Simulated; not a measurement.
Values are calculated unless marked as measured or tabulated.
Valence configurations of the bohrium ion Bh3+ (all share [Rn]). Code: a radial shooting solver on a logarithmic mesh with Libxc functionals. Model: Dirac Kohn-Sham, PBEsol, spin-unpolarised, spherical densities, finite nucleus; open shells fill j = l - 1/2 first; Fermi nuclear charge, rms radius 5.97 fm (estimated from 0.836 A^(1/3) + 0.57 fm). Order these by energy: 5f13.5 6d4 7p0.5; 5f14 6d4; 5f14 6d2 7s2; 5f14 6d3.5 7s0.5; 5f13 6d4 7p1; 5f12 6d6; 5f13 6d5; 5f14 6d3 7p1; 5f14 6d3 7s1; 5f13.5 6d4 7s0.5.

Answer. From the lowest, in eV above it: 5f14 6d4 0.000; 5f14 6d3.5 7s0.5 0.492; 5f14 6d3 7s1 1.115; 5f14 6d2 7s2 2.768; 5f14 6d3 7p1 8.468; 5f13.5 6d4 7s0.5 16.181; 5f13.5 6d4 7p0.5 19.857; 5f13 6d5 34.322; 5f13 6d4 7p1 41.539; 5f12 6d6 73.269. NIST lists [Rn] 5f14 6d4 as the ground configuration; this level of theory agrees among the configurations tried. The energies are those of spherical spin-averaged densities, not of single terms.

Timing: 10 timed runs behind this took 0.19 to 0.23 s of wall time each (median 0.2 s), on one thread (processor not recorded).
